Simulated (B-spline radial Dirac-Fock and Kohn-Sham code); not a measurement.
# Form factor and incoherent scattering function of Sg⁷⁷⁺

System: seaborgium as Sg⁷⁷⁺, 1s2 2s2 2p6 3s2 3p6 3d10 4s1 (predicted ground configuration).

Model: relativistic Hartree-Fock (Dirac-Fock) wave functions, averaged over the configuration. Program: a B-spline atomic structure program. f₀ is the Fourier transform of the spherical electron density, S the Waller-Hartree incoherent function, and s = sin θ/λ.

| s (Å⁻¹) | f₀ | S |
| --- | --- | --- |
| 0 | 29.000 | 0.000 |
| 0.05 | 28.993 | 0.007 |
| 0.1 | 28.974 | 0.027 |
| 0.15 | 28.941 | 0.060 |
| 0.2 | 28.895 | 0.106 |
| 0.25 | 28.836 | 0.166 |
| 0.3 | 28.765 | 0.238 |
| 0.35 | 28.680 | 0.322 |
| 0.4 | 28.584 | 0.417 |
| 0.45 | 28.475 | 0.525 |
| 0.5 | 28.354 | 0.643 |
| 0.6 | 28.077 | 0.909 |
| 0.7 | 27.755 | 1.212 |
| 0.8 | 27.391 | 1.548 |
| 0.9 | 26.989 | 1.910 |
| 1 | 26.550 | 2.296 |
| 1.1 | 26.079 | 2.700 |
| 1.2 | 25.578 | 3.119 |
| 1.4 | 24.503 | 3.987 |
| 1.6 | 23.353 | 4.880 |
| 1.8 | 22.154 | 5.782 |
| 2 | 20.932 | 6.684 |
| 2.5 | 17.908 | 8.888 |
| 3 | 15.118 | 10.939 |
| 3.5 | 12.701 | 12.774 |
| 4 | 10.706 | 14.392 |
| 5 | 7.910 | 17.106 |
| 6 | 6.328 | 19.286 |

f₀ starts at the number of electrons, 29, and has fallen to half at s ≈ 3.13 Å⁻¹. The sum of ⟨r²⟩ over the electrons is 0.3574 bohr².

Values without a named source are computed, but for edge energies of neutral atoms, which are taken from tables.
